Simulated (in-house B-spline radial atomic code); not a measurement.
## RPA and G0W0 on LDA exchange-only: At VI (At5+)

Configuration [Xe] 4f14 5d10 6s2, mean-field start LDA exchange-only. Computed with a B-spline radial code for spherical atoms: all electrons, scalar-relativistic (spin-free one-electron X2C), finite nucleus, each spin shell either full or empty, empty states to l = 9 with an (l + 1/2)⁻⁴ tail; G0W0 by contour deformation at full frequency.

Without the two-electron picture change, the correlation of inner shells comes somewhat too large for so heavy an element.

Command:
```bash
python run_gw.py task.json out
```
Settings (radii: box in bohr, nucleus in fm):
```
Z                        85
electrons                80
configuration            [Xe] 4f14 5d10 6s2
hamiltonian              x2c
method                   lda,
lmax                     9
rms_radius               5.53912
spin_polarised           False
box_radius               10.43
intervals                66
ion_configuration        [Xe] 4f14 5d10 6s1
```

Time taken, with all properties: 8.1 s on 1 thread of Intel(R) Xeon(R) 6975P-C, on a shared host.

Energies (hartree):

```csv
term,value
mean-field total,-22846.43135
Hartree-Fock functional on these orbitals,-22862.25252
direct second order,-8.3448
second-order exchange,2.0551
SOSEX correction,1.9359
```

Question: What is the RPA correlation energy, and what remains with SOSEX?

Answer: RPA gives -7.3517 hartree (-2.5 eV per electron); RPA + SOSEX gives -5.4158, and the second-order doubles -6.2898 hartree (no singles). RPA lacks exchange-type terms and so overcorrelates at short range.

Quasi-particle levels (eV):

```json
{"level": "6s", "occupied": "yes", "mean field": "-67.80", "Σx - vxc": "-4.66", "Σc": "?", "QP weight": "?", "G0W0": "?"}
{"level": "6p", "occupied": "no", "mean field": "-51.45", "Σx - vxc": "5.09", "Σc": "-1.64", "QP weight": "0.967", "G0W0": "-48.00"}
```

G0W0 = mean field + (Σx - vxc) + Σc, with Σc (partial-wave tail included) taken at the quasi-particle energy. Only the outer levels were computed. Levels of low weight are left out.

Question: Where does G0W0 put 6s?

Answer: At -75.04 eV, with Σc = -2.59 eV and a quasi-particle weight of 0.965. The tabulated removal energy is 72 ± 2 eV (NIST, tabulated theory); the calculation leaves out spin-orbit coupling, Breit and QED terms, and what these don't explain is the method's own error.

Question: What does it cost to remove one electron (to [Xe] 4f14 5d10 6s1) by differences of total energies, each species on its own start (correlation terms add to the Hartree-Fock functional)?

Answer: LDA exchange-only 73.63 eV, Hartree-Fock functional 71.88 eV, + RPA 74.80 eV, + RPA + SOSEX 74.17 eV, + second order 75.89 eV. Tabulated: 72 ± 2 eV (NIST, tabulated theory); the calculation leaves out spin-orbit coupling, Breit and QED terms, and what these don't explain is the method's own error.
